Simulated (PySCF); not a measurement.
Unknown compound

The spectra below were simulated for a compound C5H14NPSi2.

¹H NMR (300 MHz, computed): δ 3.79 (m, 1H), 3.48 (m, 1H), 1.60 (m, 1H), 1.13 (m, 2H), 1.09 (m, 1H), 1.04 (m, 1H), 0.76 (m, 1H), 0.69 (m, 1H), 0.51 (m, 1H), 0.51 (m, 1H), 0.39 (m, 1H), 0.34 (br s, 2H).

¹³C{¹H} NMR (computed): δ 38.9 (CH2), 28.8 (CH2), 18.9 (CH2), 12.3 (CH2), 10.2 (C).

PySCF calculation with σ from GIAO-PBE0/pcSseg-1 and geometry: GFN2-xTB; a single conformation, no solvent, non-relativistic, one averaged value for each set of equivalent atoms.

δ = σ(ref) − σ, references computed at the same level: ¹H (σ = 31.72 ppm) and ¹³C (σ = 186.93 ppm) against TMS.

Problem. Which of these isomers gave the spectra?
A. N[Si@]1(P)CCC2(CC2)[SiH2]1
B. C=C(C)[Si@@H](P)/C=C\[SiH2]N
C. C=C(C)[Si@@H](P)/C=C/[SiH2]N

Solution. A. 

5 carbon signals for 5 carbons: no two carbons are equivalent. Carbon types of the structure: 1 × C, 4 × CH2, leaving 6 H on heteroatoms. δC 38.9: sp3 CH2 in a ring; saturated and bonded to C and H only. δC 18.9, 12.3, 10.2: three-membered-ring carbon; carbons of three-membered rings are unusually shielded. δH 1.60, 0.76: hydrogen on an sp3 CH2 in a ring. δH 0.69, 0.51, 0.51, 0.39: hydrogen on a three-membered-ring carbon; cyclopropane-type protons are shielded by the ring. δH 0.34: hydrogen on a nitrogen bonded to Si; exchangeable; this is the value without hydrogen bonding to other molecules.

The others: C=C(C)[Si@@H](P)/C=C/[SiH2]N would give 9 signals for carbon-bound and other non-exchanging H, not 11; C=C(C)[Si@@H](P)/C=C\[SiH2]N would give 9 signals for carbon-bound and other non-exchanging H, not 11.

Exchangeable OH/NH protons stand at their gas-phase positions; hydrogen bonding in a real sample shifts them, mostly to higher δ. Splittings by ³¹P in the carbon and heteronuclear signals aren't shown, as no couplings were computed. Shifts are as computed. Against solution values, carbons near 30 ppm lie about +3 ppm off and those near 130 ppm about +5 ppm. Of 1211 compounds with measured shifts, 218 miss one by over three times the rms of a fit or turn the order of signals round; such compounds aren't used in these exercises. No couplings were computed; multiplicities are counted from neighbouring protons, with m where these are inequivalent, close in shift, in a saturated or five-membered ring or joined by F or P, and br s for small geminal =CH2 splittings.

Run times: 3 timed runs behind this (PBE0/pcSseg-1 NMR shielding; inputs of 23 atoms) took 58 to 62 s of wall time each, on one thread of Arm Neoverse V1 or Intel Xeon 6975P-C. The hosts were shared with other jobs, which can slow a run.
